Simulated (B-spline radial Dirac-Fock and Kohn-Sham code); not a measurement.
Two-hole binding energies of Pa³⁺

System: protactinium as Pa³⁺ in the configuration [Rn] 5f2.

Method: multi-electron Dirac-Fock with separately optimised hole states, Breit and Lamb-shift corrections added in first order. Computed with a B-spline atomic structure program. U is the two-hole binding energy less the two single-hole energies, the effective repulsion of the holes after relaxation. Each two-hole energy is an average over J within one jj subconfiguration.

| holes | E(a) (eV) | E(b) (eV) | E(ab) (eV) | U (eV) |
| --- | --- | --- | --- | --- |
| 1s⁻² | 112622.6 | 112622.6 | 227229.7 | 1984.5 |
| 1s⁻¹ 3p1/2⁻¹ | 112622.6 | 5040.0 | 117848.6 | 186.0 |
| 2s⁻² | 21143.2 | 21143.2 | 42601.1 | 314.8 |
| 2p1/2⁻² | 20342.2 | 20342.2 | 41101.8 | 417.5 |
| 2p3/2⁻² | 16759.5 | 16759.5 | 33826.9 | 307.8 |
| 2p1/2⁻¹ 3s⁻¹ | 20342.2 | 5401.1 | ? | ? |
| 2p1/2⁻¹ 3p3/2⁻¹ | 20342.2 | 4209.6 | 24678.9 | 127.1 |
| 2p1/2⁻¹ 3d3/2⁻¹ | 20342.2 | 3639.3 | 24117.5 | 135.9 |
| 2p3/2⁻¹ 3s⁻¹ | 16759.5 | 5401.1 | 22286.3 | 125.6 |
| 3d3/2⁻² | 3639.3 | 3639.3 | 7381.4 | 102.7 |
| 3d5/2⁻² | 3472.2 | 3472.2 | 7043.4 | 98.9 |
| 4f5/2⁻² | 396.5 | 396.5 | 832.4 | 39.4 |
| 4f5/2⁻¹ 4f7/2⁻¹ | 396.5 | 386.6 | 823.4 | 40.3 |
| 5p1/2⁻² | 276.9 | 276.9 | 577.6 | 23.8 |

Question: Give the missing two-hole energy and U.

Answer: E(ab) = 25874.2 eV and U = 130.9 eV.
